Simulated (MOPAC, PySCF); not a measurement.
C10H16Ge2, SMILES `[C]12=[C](C=[CH][Ge]2([CH3])[CH3])[Ge]([CH3])([CH3])[CH]=C1`, neutral singlet in the gas phase. 

Cartesian coordinates (Å):
```xyz
28

C     -3.4959    -0.4478     1.0571
Ge    -2.2361    -0.0179    -0.3956
C     -3.0344     1.2851    -1.6396
C     -1.4599    -1.5941    -1.2762
C     -0.1152    -1.5811    -1.0376
C      0.4373    -0.4802    -0.2345
C     -0.4371     0.4809     0.2338
C      0.1153     1.5812     1.0377
C      1.4598     1.5935     1.2775
Ge     2.2362     0.0180     0.3957
C      3.0337    -1.2873     1.6378
C      3.4965     0.4502    -1.0559
H     -3.0370    -1.1738     1.7551
H     -4.4255    -0.8866     0.6439
H     -3.7593     0.4704     1.6183
H     -3.9613     0.8739    -2.0858
H     -3.2872     2.2204    -1.1023
H     -2.3205     1.5213    -2.4515
H     -1.9463    -2.3842    -1.8680
H      0.5612    -2.3644    -1.4256
H     -0.5610     2.3647     1.4257
H      1.9460     2.3831     1.8701
H      2.3188    -1.5262     2.4481
H      3.2881    -2.2211     1.0985
H      3.9597    -0.8766     2.0865
H      3.7576    -0.4666    -1.6205
H      4.4272     0.8854    -0.6415
H      3.0391     1.1796    -1.7512
```
Charge 0, spin multiplicity 1.

All levels are single points at this geometry (PBE-D3(BJ)/def2-SVP); Pople sets use spherical d functions. Orbital energies aren't observables, and empty levels follow the basis.

PM7 in MOPAC gives gap (eV) = 8.06.

Estimate the gap (eV) from each of these levels: PBE-D3(BJ)/def2-TZVP in PySCF; SVWN5/6-31G* in PySCF; HF/STO-3G in PySCF; PM3 in MOPAC; PM6 in MOPAC.


| level | gap (eV) |
|---|---|
| PBE-D3(BJ)/def2-TZVP in PySCF | 2.29 |
| SVWN5/6-31G* in PySCF | 2.25 |
| HF/STO-3G in PySCF | 10.88 |
| PM3 in MOPAC | 7.82 |
| PM6 in MOPAC | 8.32 |
